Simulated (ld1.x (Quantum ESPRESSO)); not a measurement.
## Before and after: TM potential for Po

```
Element                 : Po
Generator               : ld1.x (Quantum ESPRESSO) 7.5
Type                    : norm-conserving Troullier–Martins (Kleinman–Bylander form)
Functional              : PBE
Relativity              : scalar-relativistic
Frozen core             : [Xe] 4f14
Valence charge          : 16
Reference configuration : 5d10 6s1.75 6p4.25
Partial waves           : 6s (bound): rc 1.90 bohr; 5d (bound): rc 1.25 bohr; 6p (bound): rc 1.95 bohr
Local potential         : the p channel
Core correction         : none
```

All-electron outer shells of the reference configuration (PBE, scalar-relativistic, ld1.x):

```tsv
shell	level (eV)	outermost node (bohr)	outermost maximum (bohr)
5s	-172.34	0.43	0.76
5p	-106.62	0.47	0.83
5d	-33.63	0.50	0.99
6s	-17.16	0.96	1.79
6p	-5.79	1.11	2.30
```

Change: core correction a·sin(br)/r model core inside 1.04 bohr.

Cutoffs: the cutoffs (Ry, on a coarse ladder) from which the occupation-weighted sum of valence levels, in a spherical-Bessel basis at the reference potential, stays within 10 and 1 mRy of its value at 400 Ry; they do not see the model core or the augmentation charge, which bear on the density cutoff. Errors are all-electron minus pseudo energies relative to the spin-unpolarised reference configuration.

Question: What does the change do?

Answer: The potential gets neither clearly harder nor softer (90 Ry and 120 Ry → 90 Ry and 120 Ry); of the 7 tests that both files solve, the error grows in 3 and shrinks in 1 by more than 15 % and 0.3 meV (median size 3.0 → 3.3 meV); neither file shows a bound ghost. A model core, the more so a compact one, raises the density cutoff, which this test does not measure.

```tsv
quantity	base	changed
cutoff, loose	90 Ry	90 Ry
cutoff, tight	120 Ry	120 Ry
bound ghosts	none	none
error for 5d10 6s2 6p4, meV [ΔE -2.83 eV]	+0.6	+0.4
error for 5d10 6s2 6p3, meV [ΔE 6.38 eV]	-3.0	-3.3
error for 5d10 6s2 6p2, meV [ΔE 23.37 eV]	-3.2	-5.7
error for 5d9 6s2 6p4, meV [ΔE 36.89 eV]	-126	-166
error for 5d10 6s2 6p4.3, meV [ΔE -4.22 eV]	+1.8	+1.6
error for 5d10 6s1 6p4, meV [ΔE 18.53 eV]	+2.0	-0.3
error for 5d9 6s2 6p5, meV [ΔE 26.52 eV]	-182	-225
s: phases at 2.15 bohr within 0.05 rad from the reference energy up to (Ry; the scan ends near 5)	0.5	0.5
p: phases at 2.15 bohr within 0.05 rad from the reference energy up to (Ry; the scan ends near 5)	3.1	3.1
d: phases at 2.15 bohr within 0.05 rad from the reference energy up to (Ry; the scan ends near 5)	0.0	0.0
```

Time and hardware: of two timed runs behind this, the shorter needed 2.9 s of wall time and the longer 3.1 s, on one thread (processor not recorded).
